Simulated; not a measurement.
`BCBS` + `Cl[SiH]1N[SiH2]1` → `BN1[SiH2][SiH]1Cl` + `CBS` at 700 K and 1 bar (ligand exchange at a B–C bond).

Calculated with an electronic-structure code (gas phase, PBE0-D4/def2-TZVP geometries, no zero-point term in ΔE). CCSD(T)/CBS is the MP2 limit (def2-TZVPP, def2-QZVPP) plus CCSD(T) − MP2 in def2-TZVPP, frozen cores. Each species was taken in one conformer, which may not be the lowest.

```csv
species,CCSD(T)/CBS energy (Eh),H − E (kJ/mol),S (J/(mol·K))
`BCBS`,-489.03837,255.0,430.2
`Cl[SiH]1N[SiH2]1`,-1095.09347,179.9,419.8
`BN1[SiH2][SiH]1Cl`,-1120.50903,225.9,477.2
`CBS`,-463.66090,209.1,366.5
```

H − E and S are ideal-gas, rigid-rotor, harmonic terms from PBE0-D4/def2-TZVP, for one conformer and one mirror image of each species. 1 Eh = 2625.50 kJ/mol, R = 8.31446 J/(mol·K).

Task: By hand: ΔE, ΔH, ΔS and ΔG.

Result: ΔE = (-1120.50903) + (-463.66090) − (-489.03837) − (-1095.09347) = -0.03809 Eh = -100.0 kJ/mol. Δ(H − E) = 225.9 + 209.1 − 255.0 − 179.9 = 0.1, so ΔH = -99.9 kJ/mol. ΔS = 477.2 + 366.5 − 430.2 − 419.8 = -6.3 J/(mol·K). ΔG = -99.9 − 700 × (-6.3)/1000 = -95.5 kJ/mol.

Task: By hand: the equilibrium constant, and the temperature at which ΔG would vanish if ΔH and ΔS stayed fixed.

Result: log₁₀ K = −ΔG/(RT ln 10) = 7.1. ΔG = 0 at ΔH/ΔS = 15857 K, far beyond where these terms or the molecules hold.

The number of gas molecules stays the same, so ΔS is small and ΔH decides. A doubt of 5 kJ/mol in ΔE shifts log₁₀ K by 0.4 here. Other conformers and mirror images would add mixing entropy, several J/(mol·K) or more a flexible species. Modes under 60 cm⁻¹, often nearly free rotors, make the harmonic entropy too high. These are equilibria of isolated gas molecules and say nothing of rates. Largest T1 diagnostic: 0.014 (customary marks: 0.02 for closed shells, 0.045 for open ones).

Wall times of runs on species here (8 to 10 atoms): PBE0-D4/def2-TZVPP single point (4 runs), 2.2 to 9.6 s each; MP2/def2-QZVPP single point (4 runs), 12 to 55 s each; PBE0-D4/def2-TZVP relaxation (4 runs), 16 s to 5.3 min each; CCSD(T)/def2-TZVPP single point (4 runs), 24 s to 2.2 min each; PBE0-D4/def2-TZVP vibrational analysis (4 runs), 62 s to 5.5 min each. They ran on 2 to 4 threads of various Arm Neoverse and Intel Xeon processors (where recorded). Some hosts were shared with other jobs. The program was a development build.
